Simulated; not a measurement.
Reaction (ligand exchange at the Si–S bond): `C=CS[SiH2]C` + ethanol → `CCO[SiH2]C` + `C=CS`

Program: an electronic-structure code. Geometries: PBE0-D4/def2-TZVP. ΔE: electronic, gas phase. CCSD(T)/CBS adds triple-zeta CCSD(T) − MP2 to the extrapolated MP2 energy (def2 sets, frozen cores). This one scheme is used for every species. Functionals use def2-TZVPP. One conformer a species, not always the lowest.

`C=CS[SiH2]C`:

Cartesian coordinates in Å:
```
C 0.599 -0.653 3.009
C 0.431 0.005 1.870
S 0.835 -0.672 0.298
Si -0.587 0.366 -0.922
C -0.121 0.063 -2.700
H 0.949 -1.678 3.034
H 0.396 -0.166 3.956
H 0.079 1.033 1.868
H -0.527 1.811 -0.567
H -1.968 -0.113 -0.643
H -0.827 0.567 -3.364
H -0.143 -1.005 -2.930
H 0.881 0.441 -2.909
```

`CCO`:

Z-matrix (Å, degrees):
```
C
C 1 1.513
H 1 1.092 2 110.6
H 1 1.093 2 110.8 3 120.4
H 1 1.095 2 111.1 3 -120.1
O 2 1.413 1 112.9 3 56.8
H 2 1.099 1 110.2 3 -178.8
H 2 1.093 1 110.3 3 -60.9
H 6 0.961 2 108.2 1 58.8
```

`CCO[SiH2]C`:

Z-matrix (Å, degrees):
```
C
C 1 1.512
H 1 1.092 2 111.2
H 1 1.092 2 110.4 3 120.1
H 1 1.093 2 110.4 3 -120.0
O 2 1.413 1 111.8 3 -62.7
H 2 1.094 1 110.2 3 178.4
H 2 1.099 1 110.3 3 60.5
Si 6 1.645 2 123.9 1 89.6
C 9 1.856 6 107.4 2 172.9
H 9 1.493 6 109.2 2 51.7
H 9 1.493 6 111.1 2 -66.2
H 10 1.092 9 110.8 6 -60.1
H 10 1.092 9 110.6 6 60.1
H 10 1.093 9 110.4 6 179.9
```

`C=CS`:

Cartesian coordinates in Å:
```
C 0.912 -0.681 0.076
C -0.267 -0.074 0.047
S -0.474 1.621 -0.342
H 1.838 -0.162 -0.144
H 0.977 -1.733 0.327
H -1.178 -0.616 0.271
H -1.809 1.644 -0.235
```

```json
{"species": "`C=CS[SiH2]C`", "ωB97X-V energy (Eh)": "-806.75084"}
{"species": "`CCO`", "ωB97X-V energy (Eh)": "-155.05506"}
{"species": "`CCO[SiH2]C`", "ωB97X-V energy (Eh)": "-485.08274"}
{"species": "`C=CS`", "ωB97X-V energy (Eh)": "-476.73700"}
```

Work out ΔE.

ΔE = (-485.08274) + (-476.73700) − (-806.75084) − (-155.05506) = -0.01384 Eh = -36.3 kJ/mol. CCSD(T)/CBS gives -34.1 kJ/mol.

Largest T1 diagnostic among the species: 0.012.

In def2-TZVPP, CCSD(T) changes the Hartree–Fock value by +13.2 kJ/mol (the triples alone add +3.0 kJ/mol) and MP2 changes it by +16.4 kJ/mol.

Wall times of runs on species here (7 to 15 atoms): PBE0-D4/def2-TZVPP single point (4 runs), 0.75 to 6.5 s each on 2 to 4 threads, plus one NVIDIA H100 GPU for one of the runs; wB97X-V/def2-TZVPP single point (4 runs), 1.9 to 8.5 s each on 2 to 4 threads, plus one NVIDIA H100 GPU for one of the runs; PBE0-D4/def2-TZVP relaxation (4 runs), 4.5 to 75 s each on 2 to 4 threads, plus one NVIDIA H100 GPU for one of the runs; PBE0-D4/def2-TZVP vibrational analysis (3 runs), 20 s to 3.3 min each on 2 to 4 threads. They ran on various AMD EPYC, Arm Neoverse and Intel Xeon processors (where recorded). Some hosts and some GPUs were shared, and the program was a development build.
